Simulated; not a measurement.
**Which isomer of CH3FGe gives these data?**

These gas-phase data were calculated for one isomer of CH3FGe at B3LYP-D3(BJ)/6-311G** (harmonic, unscaled wavenumbers; equilibrium rotational constants with average atomic masses):

```
rotational constants            : 12.11, 7.156, 4.627 GHz
all wavenumbers above 1500 cm⁻¹ : 3108, 3079, 3007
dipole moment                   : 2.24 D (PBE0/def2-TZVPD)
```

Candidates:

(1) `[CH2]=[GeH][F]`, a singlet
(2) `[CH3][Ge][F]`, a singlet

Question: Assign the data to one candidate and say why.

Answer: Candidate (2). No mode falls between 1900 and 2250 cm⁻¹, where the Ge–H stretch of (1) would stand.

The same quantities for all candidates:

```tsv
	rotational constants (GHz)	wavenumbers above 1500 cm⁻¹	dipole (D)	E above the lowest, B3LYP-D3(BJ)/6-311G** (kcal/mol)
(1)	22.46, 6.288, 4.913	3278, 3162, 2211	1.91	35.5
(2)	12.11, 7.156, 4.627	3108, 3079, 3007	2.24	0.0
```

Harmonic stretches to hydrogen usually lie a few per cent above observed fundamentals. Each candidate is one conformer. Programs: an electronic-structure code.

Cost: 6 timed runs behind this (inputs of 6 atoms) took 6.3 to 86 s of wall time each (median 25 s), on 2 threads of Intel Xeon at 2.5 GHz (Skylake/Cascade Lake). The hosts were shared, and the program was a development build.
